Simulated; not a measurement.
Sm7+, 55 electrons, occupied as [Kr] 4d10 4f2 5s1 5p6 (not the ground configuration). Calculated with a radial shooting solver on a logarithmic mesh with Libxc functionals: scalar-relativistic Kohn-Sham, PBEsol, spin-polarised, spherical densities, finite nucleus; open shells are filled with parallel spins first (spin-orbit coupling, left out, can overturn this in heavy ions); Fermi nuclear charge, rms radius 5.0819 fm.

Radial electron density D(r) = 4 pi r^2 rho(r):

```
   r/bohr * D(r) (the largest magnitude, 109, reaches the edge; | marks zero)
 0.001831 |    *
 0.002097 |     *
 0.002403 |      *
 0.002753 |        *
 0.003154 |          *
 0.003642 |            *
 0.004173 |               *
 0.004781 |                  *
 0.005477 |                     *
 0.006275 |                        *
  0.00719 |                            *
 0.008237 |                               *
 0.009437 |                                  *
  0.01081 |                                     *
  0.01239 |                                       *
  0.01419 |                                        *
  0.01626 |                                         *
  0.01863 |                                        *
  0.02134 |                                       *
  0.02445 |                                     *
  0.02801 |                                    *
  0.03209 |                                    *
  0.03677 |                                     *
  0.04212 |                                         *
  0.04826 |                                             *
  0.05529 |                                                  *
  0.06386 |                                                     *
  0.07316 |                                                      *
  0.08382 |                                                    *
  0.09603 |                                               *
     0.11 |                                          *
    0.126 |                                        *
   0.1444 |                                         *
   0.1654 |                                             *
   0.1895 |                                               *
   0.2172 |                                              *
   0.2488 |                                       *
    0.285 |                              *
   0.3266 |                      *
   0.3741 |                  *
   0.4286 |                   *
   0.4911 |                     *
   0.5626 |                     *
   0.6446 |                  *
   0.7385 |             *
   0.8461 |         *
   0.9694 |      *
    1.119 |     *
    1.283 |    *
    1.469 |   *
    1.684 | *
    1.929 |*
     2.21 |*
    2.532 *
      2.9 *
    3.323 *
    3.807 *
    4.362 *
```

D(r) has 4 maxima, at r = 0.0157, 0.0703, 0.196, 0.532 bohr, and minima at 0.0301, 0.129, 0.389 bohr, inside which lie 1.93, 11.17, 29.09 electrons.

Timing: the calculation behind this took 0.24 s (wall time) on one thread (processor not recorded).
